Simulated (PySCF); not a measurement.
Au(pzH)(SMe), C4H7AuN2S (singlet state).
Bonds: Au1–N2, Au1–S11, N2–C3, N2–N6, C3–C4, C4–C5, C5–N6, S11–C12. Hydrogens: H7 on C3; H8 on C4; H9 on C5; H10 on N6; H13, H14, H15 on C12.

Computed by this run: PBE0-D3(BJ)/def2-SVP geometry optimisation, gas phase, def2 core potentials past Kr (PySCF); density fitting, grid level 1; the optimiser is geomeTRIC in internal coordinates, started from a GFN2-xTB structure with every atom displaced at random (about 0.03 Å).

At the end of the run (lengths in Å): C4–C5 1.384, C3–H7 1.088, C12–H13 1.099, C3–C4 1.405, C12–H15 1.099, C5–H9 1.087, C5–N6 1.345, N2–C3–C4 110.2°, C3–C4–C5 104.8°, C4–C5–N6 106.7°, Au1–N2–C3 131.3°, Au1–N2–C3–C4 180°, Au1–N2–N6–C5 180°, N2–C3–C4–C5 0°.

Problem. These geometries were met on the way; a selection of coordinates is given. Order them by energy above the end point, lowest first.
A. C4–C5 1.382, C3–H7 1.098, C12–H13 1.097, C3–C4 1.420, C12–H15 1.102, C5–H9 1.084, C5–N6 1.354, N2–C3–C4 115.0°, C3–C4–C5 100.1°, C4–C5–N6 109.7°, Au1–N2–C3 134.4°, Au1–N2–C3–C4 180°, Au1–N2–N6–C5 180°, N2–C3–C4–C5 -1°
B. C4–C5 1.268, C3–H7 0.981, C12–H13 1.169, C3–C4 1.473, C12–H15 1.037, C5–H9 1.144, C5–N6 1.321, N2–C3–C4 102.8°, C3–C4–C5 109.2°, C4–C5–N6 108.7°, Au1–N2–C3 130.0°, Au1–N2–C3–C4 178°, Au1–N2–N6–C5 -177°, N2–C3–C4–C5 2°
C. C4–C5 1.385, C3–H7 1.090, C12–H13 1.097, C3–C4 1.408, C12–H15 1.100, C5–H9 1.086, C5–N6 1.347, N2–C3–C4 110.5°, C3–C4–C5 104.5°, C4–C5–N6 106.9°, Au1–N2–C3 131.6°, Au1–N2–C3–C4 -179°, Au1–N2–N6–C5 180°, N2–C3–C4–C5 -1°
D. C4–C5 1.384, C3–H7 1.087, C12–H13 1.101, C3–C4 1.400, C12–H15 1.098, C5–H9 1.090, C5–N6 1.341, N2–C3–C4 109.3°, C3–C4–C5 107.3°, C4–C5–N6 103.4°, Au1–N2–C3 132.6°, Au1–N2–C3–C4 180°, Au1–N2–N6–C5 180°, N2–C3–C4–C5 0°

Solution. C (0.002 eV), D (0.053 eV), A (0.135 eV), B (1.150 eV).

```
step  E above end (eV)  rms distance from the end, all atoms (Å)  largest force (eV/Å)  rms shift of all bonds from the end (Å)
   5             0.002                                     0.013                 0.243                                    0.001
   4             0.053                                     0.028                 1.458                                    0.002
   2             0.135                                     0.046                 2.202                                    0.006
   0             1.150                                     0.067                 9.605                                    0.054
```

Rows stand in the order of the answer.

The PBE0-D3(BJ)/def2-SVP geometry optimisation behind this (15 atoms in its input) needed 2.5 min of wall time on one thread of Arm Neoverse V1, with a peak memory of 0.73 GiB. The host was shared with other jobs, which can slow a run.
